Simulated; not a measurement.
A set of 12 reactions (ligand exchange), with CCSD(T)/CBS values in kJ/mol:

```
                                                                      reaction      ΔE
                                     `CC[AsH][SiH3]` + NH₃ → `CC[AsH]N` + SiH₄    60.6
                                `C[CH2][Zn][F]` + H₂S → `C[CH2][Zn][SH]` + H–F   -14.3
               `N[SiH2][GaH2]` + `N[SiH](O)O` → `N[SiH2]O[SiH](N)O` + `[GaH3]`  -119.6
`[SiH3]OB(O[SiH3])O[SiH3]` + `CC[TeH]` → `CC[Te][SiH3]` + `OB(O[SiH3])O[SiH3]`    42.0
                          `[F][In]([F])[F]` + H₂Se → `[F][In]([F])[SeH]` + H–F   -83.9
                       `C#[C][Ga]([F])[Cl]` + H–F → `[F][Ga]([F])[Cl]` + `C#C`   -26.8
               `C=C[Si@H](O)[Si@@H](O)Cl` + NH₃ → `N[SiH](O)Cl` + `C=C[SiH2]O`   -82.1
                   `BO[SiH]([SiH3])Cl` + `CNC` → `CN(C)[SiH]([SiH3])Cl` + `BO`    21.2
                         `O[SiH](F)[SiH2]I` + CH₃OH → `CO[SiH2][SiH](O)F` + HI    13.5
                        `C[O][In]([F])[SH]` + H–F → `[F][In]([F])[SH]` + CH₃OH   -24.3
                  `C[NH][Ga]([SH])[Cl]` + NH₃ → `[NH2][Ga]([SH])[Cl]` + CH₃NH₂     2.3
                        `[NH2][SnH2][Br]` + `C#CO` → `C#C[O][SnH2][NH2]` + HBr    46.3
```

Calculated with an electronic-structure code (gas phase, PBE0-D4/def2-TZVP geometries, no zero-point term in ΔE). CBS: MP2 limit from def2 TZ/QZ plus the TZ coupled-cluster correction, frozen cores. This one scheme is used for every species. DFT in def2-TZVPP. B3LYP here is the variant with VWN-RPA as its local correlation; programs differ in this. Elements past krypton have def2 core potentials. For As, Br, Ga, I, In, Se, Sn, Te outer-core shells are correlated without core-valence functions, which leaves a few kJ/mol of doubt a bond. Scalar relativity is left out up to krypton. One conformer a species, not always the lowest.

**Question.** Give the mean, mean absolute and largest difference (level minus CCSD(T)/CBS, kJ/mol) for: r2SCAN-D4, PBE0-D4, B3LYP-D4, ωB97M-V, B2PLYP, r2SCAN, PBE0, B3LYP, MP2/def2-TZVPP, SCS-MP2/def2-TZVPP, CCSD/def2-TZVPP, MP2/def2-QZVPP, HF/CBS(def2), MP2/CBS(def2). (Best estimate.)

**Answer.** The program gave:
```json
{"level": "r2SCAN-D4", "mean": "-1.3", "mean absolute": "4.1", "largest": "-12.4"}
{"level": "PBE0-D4", "mean": "0.2", "mean absolute": "6.5", "largest": "12.8"}
{"level": "B3LYP-D4", "mean": "-1.3", "mean absolute": "5.1", "largest": "-10.5"}
{"level": "ωB97M-V", "mean": "-2.6", "mean absolute": "5.3", "largest": "-10.6"}
{"level": "B2PLYP", "mean": "-2.0", "mean absolute": "6.9", "largest": "-12.7"}
{"level": "r2SCAN", "mean": "-1.3", "mean absolute": "4.5", "largest": "-13.4"}
{"level": "PBE0", "mean": "0.2", "mean absolute": "6.2", "largest": "16.3"}
{"level": "B3LYP", "mean": "-1.2", "mean absolute": "9.2", "largest": "-16.3"}
{"level": "MP2/def2-TZVPP", "mean": "-2.8", "mean absolute": "3.8", "largest": "-8.4"}
{"level": "SCS-MP2/def2-TZVPP", "mean": "-2.8", "mean absolute": "6.4", "largest": "-10.5"}
{"level": "CCSD/def2-TZVPP", "mean": "-1.7", "mean absolute": "5.4", "largest": "-13.0"}
{"level": "MP2/def2-QZVPP", "mean": "-1.9", "mean absolute": "3.1", "largest": "-7.4"}
{"level": "HF/CBS(def2)", "mean": "-3.8", "mean absolute": "19.9", "largest": "27.2"}
{"level": "MP2/CBS(def2)", "mean": "-1.3", "mean absolute": "4.2", "largest": "-7.5"}
```

The largest T1 diagnostic in the set is 0.018, for `[F][In]([F])[F]` (customary mark 0.02).

CCSD(T)/CBS is a level of theory with its own doubt, and the functionals carry their triple-zeta basis error, so these figures describe this set and don't rank the functionals.

Wall-clock times of runs on species here (2 to 16 atoms): PBE0-D4/def2-TZVPP single point (42 runs), 0.15 to 14 s each on 2 to 8 threads, plus one NVIDIA H100 GPU for 5 of the runs; r2SCAN-D4/def2-TZVPP single point (42 runs), 0.45 to 15 s each on 2 to 8 threads, plus one NVIDIA H100 GPU for 5 of the runs; wB97M-V/def2-TZVPP single point (42 runs), 0.55 to 34 s each on 2 to 8 threads, plus one NVIDIA H100 GPU for 5 of the runs; CCSD(T)/def2-QZVPP single point (15 runs), 0.75 to 87 s each on 2 to 4 threads, plus one NVIDIA H100 GPU for 3 of the runs; MP2/def2-QZVPP single point (25 runs), 3.5 to 73 s each on 2 to 8 threads, plus one NVIDIA H100 GPU for 5 of the runs; PBE0-D4/def2-TZVP vibrational analysis (35 runs), 1.2 s to 9.1 min each on 2 to 8 threads, plus one NVIDIA H100 GPU for one of the runs. They ran on various AMD EPYC, Arm Neoverse and Intel Xeon processors (where recorded). Some hosts and some GPUs were shared, so the times are rough. The program was a development build.
